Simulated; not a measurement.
Reactions of `B[SiH2][SiH2][SiH2]Cl`.

Gas-phase electronic energies from the program, PBE0-D4/def2-TZVP geometries. CCSD(T)/CBS is the MP2 limit (def2-TZVPP, def2-QZVPP) plus CCSD(T) − MP2 in def2-TZVPP, frozen cores. This one scheme is used for every species. DFT in def2-TZVPP. For Ge outer-core shells are correlated without core-valence functions, which leaves a few kJ/mol of doubt a bond. Scalar relativity is left out up to krypton. Each species was taken in one conformer, which may not be the lowest. Close contacts that the SMILES don't draw, and that count in the energies: Cl···B 2.10 Å in `B[SiH2][SiH2][SiH2]Cl`.

```tsv
reaction	PBE0-D4 (eV)	ωB97X-V (eV)	MP2/CBS(def2) (eV)	ωB97M-V (eV)	CCSD(T)/CBS(def2) (eV)
`B[SiH2][SiH2][SiH2]Cl` + `C#C[SiH2]F` → `F[SiH2]C#C[SiH2]Cl` + `B[SiH2][SiH3]`	0.08	-0.13	-0.12	-0.10	-0.13
`B[SiH2][SiH2][SiH2]Cl` + `CC[NH][GeH3]` → `CC[N]([GeH3])[SiH2]Cl` + `B[SiH2][SiH3]`	-0.32	-0.57	-0.60	-0.57	-0.59
`B[SiH2][SiH2][SiH2]Cl` + `O[SiH2]F` → `B[SiH2]O[SiH2]F` + `[SiH3][SiH2]Cl`	-0.37	-0.72	-0.64	-0.66	-0.68
`B[SiH2][SiH2][SiH2]Cl` + `[CH2]1[NH][AlH]1` → `B[SiH2][CH]1[NH][AlH]1` + `[SiH3][SiH2]Cl`	0.54	0.33	0.35	0.36	0.33
`B[SiH2][SiH2][SiH2]Cl` + ethanol → `B[SiH2]OCC` + `[SiH3][SiH2]Cl`	-0.22	-0.56	-0.49	-0.51	-0.52
`B[SiH2][SiH2][SiH2]Cl` + HCl → `B[SiH2]Cl` + `[SiH3][SiH2]Cl`	-0.37	-0.66	-0.60	-0.61	-0.60
`B[SiH2][SiH2][SiH2]Cl` + `N[SiH2]F` → `F[SiH2]N[SiH2]Cl` + `B[SiH2][SiH3]`	-0.21	-0.46	-0.44	-0.44	-0.46
`B[SiH2][SiH2][SiH2]Cl` + `CN[SiH3]` → `CN([SiH3])[SiH2]Cl` + `B[SiH2][SiH3]`	-0.28	-0.53	-0.55	-0.53	-0.55
`B[SiH2][SiH2][SiH2]Cl` + `O[SiH2]O` → `O[SiH2]O[SiH2]Cl` + `B[SiH2][SiH3]`	-0.73	-1.03	-1.00	-1.01	-1.02
```

Largest T1 diagnostic: 0.015, for `B[SiH2][CH]1[NH][AlH]1`.

Wall-clock times of runs on species here (2 to 16 atoms): PBE0-D4/def2-TZVPP single point (21 runs), 0.2 to 6.5 s each on 2 to 4 threads, plus one NVIDIA H100 GPU for one of the runs; PBE0-D4/def2-TZVP vibrational analysis (19 runs), 1.5 s to 4.8 min each on 2 to 4 threads, plus one NVIDIA H100 GPU for 2 of the runs. They ran on various AMD EPYC, Arm Neoverse and Intel Xeon processors (where recorded). Some hosts and some GPUs were shared with other jobs. The program was a development build.
